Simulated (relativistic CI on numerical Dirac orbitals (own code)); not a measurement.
Radial Dirac CI calculation of Np91+, with a wrong charge in the input.

Command:

```sh
python run_levels.py task.json out
```

Input:

```
atom Np  Z=93  charge=90  electrons=3
nucleus A=237  rms_radius_fm=5.7436
hamiltonian dirac-coulomb  breit=on  qed=on  c_scale=1
orbitals kli  potential=per-configuration
slater_scale 1
correlation none
mixing on
grid step=0.0125 r_max=2
scf mixing=0.4 start=green max_iterations=71 tolerance=2e-08 node_fill=0.05
configurations
  1s2
  1s 2s
end
```

Output:

```
error: configuration 1s2 has 2 electrons, the ion has 3
end: refused
```

Against the reference input this run has: charge 90. The reference run ends at -9852.750713 Ha with Breit and QED terms. The changed setting is bad on purpose; its numbers may not be properties of the ion. Besides, the iteration limit was 71 against 150.
